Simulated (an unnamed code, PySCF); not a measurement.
Breaking the Si1–H4 bond in F2H2Si (SMILES F[SiH2]F) (multiplicity 1 held, fragments rigid). Energies count from the point at 1.470 Å.
Geometry at that point (charge 0, multiplicity 1):
```xyz
5

Si     0.22395    -0.14591     0.36052
F     -0.89517    -0.95087    -0.43504
F      0.40910     1.26754    -0.34743
H      1.48977    -0.88621     0.26169
H     -0.25050     0.07882     1.73329
```

Restricted levels (R-, RO-) in cc, def2 and unpolarised 6-31G sets keep to the state of the molecule at rest. Unrestricted levels (U-) break spin symmetry where that is lower. Active spaces are followed from a long bond inwards. Curves can end on different states.

Cores are frozen in the correlated methods. Rows in 6-31G* carry no dispersion term and start afresh at each structure (6-31G* with six Cartesian d functions).

Codes used: unnamed code (Gaussian orbitals); PySCF for 6-31G* rows.

```tsv
level	energy at R = 4.703 Å (kcal/mol)
R-HF/6-31G*	192.31
U-HF/cc-pV(T+d)Z	81.39
U-MP2/cc-pV(T+d)Z	97.99
U-CCSD/cc-pV(T+d)Z	100.85
R-CCSD(T)/cc-pV(T+d)Z	92.23
U-CCSD(T)/cc-pV(T+d)Z	100.80
SC-NEVPT2 on CASSCF(2,2)/cc-pV(T+d)Z	…
FIC-NEVPT4(SD) on CASSCF(2,2)/cc-pV(T+d)Z	100.25
FIC-MRCISD+Q on CASSCF(2,2)/cc-pV(T+d)Z	100.84
```

At 4.703 Å R-CCSD(T) (92.23 kcal/mol) lies well below U-CCSD(T) and FIC-MRCISD+Q: this is a failure of coupled cluster on a closed-shell reference for a broken bond, not the bond's true energy.

### Question
What belongs in the gaps?

### Answer

- SC-NEVPT2 on CASSCF(2,2)/cc-pV(T+d)Z, energy at R = 4.703 Å (kcal/mol): 96.06

Doubts at one or more of the structures used: a restricted determinant that unrestricted orbitals would lower (R-HF/6-31G*, R-CCSD(T)/cc-pV(T+d)Z); a spin-contaminated determinant (U-HF/cc-pV(T+d)Z, U-MP2/cc-pV(T+d)Z, U-CCSD/cc-pV(T+d)Z, U-CCSD(T)/cc-pV(T+d)Z); other coupled-cluster roots lie near (R-CCSD(T)/cc-pV(T+d)Z); T1 above 0.05 (R-CCSD(T)/cc-pV(T+d)Z).

The unnamed code is a first-principles code.
